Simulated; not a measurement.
An input meant for Al(CNMe)Et3 (C8H18AlN) (charge 0, singlet; atoms displaced at random, 0.03 Å in each coordinate).

```yaml
crystal:
  periodic: [false, false, false]
  atoms:
    - {symbol: Al, position_ang: [0.018031, -0.004793, -0.894516]}
    - {symbol: C, position_ang: [-0.055293, 0.037696, 1.189517]}
    - {symbol: N, position_ang: [-0.010788, -0.100281, 2.400062]}
    - {symbol: C, position_ang: [-0.072922, -0.028316, 3.834330]}
    - {symbol: H, position_ang: [-1.078237, 0.245161, 4.201290]}
    - {symbol: H, position_ang: [0.640177, 0.716198, 4.175390]}
    - {symbol: H, position_ang: [0.230210, -1.042828, 4.216008]}
    - {symbol: C, position_ang: [1.996996, 0.235469, -1.201621]}
    - {symbol: C, position_ang: [2.857503, -0.928587, -0.584211]}
    - {symbol: H, position_ang: [2.328975, 1.110666, -0.767225]}
    - {symbol: H, position_ang: [2.115916, 0.264278, -2.268731]}
    - {symbol: H, position_ang: [3.889768, -0.804698, -0.864034]}
    - {symbol: H, position_ang: [2.739402, -0.987938, 0.460152]}
    - {symbol: H, position_ang: [2.544149, -1.923075, -1.103617]}
    - {symbol: C, position_ang: [-1.091070, 1.585503, -1.199648]}
    - {symbol: C, position_ang: [-0.644355, 2.959641, -0.662354]}
    - {symbol: H, position_ang: [-2.202316, 1.459077, -0.856966]}
    - {symbol: H, position_ang: [-1.247628, 1.675373, -2.337030]}
    - {symbol: H, position_ang: [-1.268637, 3.793897, -0.892411]}
    - {symbol: H, position_ang: [-0.460450, 2.859765, 0.452415]}
    - {symbol: H, position_ang: [0.418722, 3.195682, -1.036749]}
    - {symbol: C, position_ang: [-0.752902, -1.788304, -1.231379]}
    - {symbol: C, position_ang: [-2.200143, -1.982030, -0.694142]}
    - {symbol: H, position_ang: [-0.131304, -2.525716, -0.837120]}
    - {symbol: H, position_ang: [-0.860044, -1.916502, -2.317869]}
    - {symbol: H, position_ang: [-2.592359, -3.038414, -0.942450]}
    - {symbol: H, position_ang: [-2.288044, -1.918088, 0.414812]}
    - {symbol: H, position_ang: [-2.866479, -1.244145, -1.078032]}
basis:
  gaussian: {orbitals: def2-mTZVP}
total_charge: -1
magnetization: {spin_polarized: true, initial_magnetization: 2}
hamiltonian: {xc: {name: B3LYP}}
scf: {omitted_lower_state_checks: [starts]}
```

```sh
$ dft run in.yaml --threads 6 --pin off --events-out ev --progress --plain --max-ram 7833MiB
```

It prints (some lines left out):

```
Error: a molecule whose nuclei and cores have a total charge of 86 cannot have a net charge of -1 together with 2 unpaired electrons
```

In this input the number of unpaired electrons doesn't fit the electron count. The input was rejected before any iteration.

The run behind this (28 atoms in its input) lasted 0.05 s of wall time on 6 threads of Arm Neoverse V2. The host was shared, and the program was a development build.
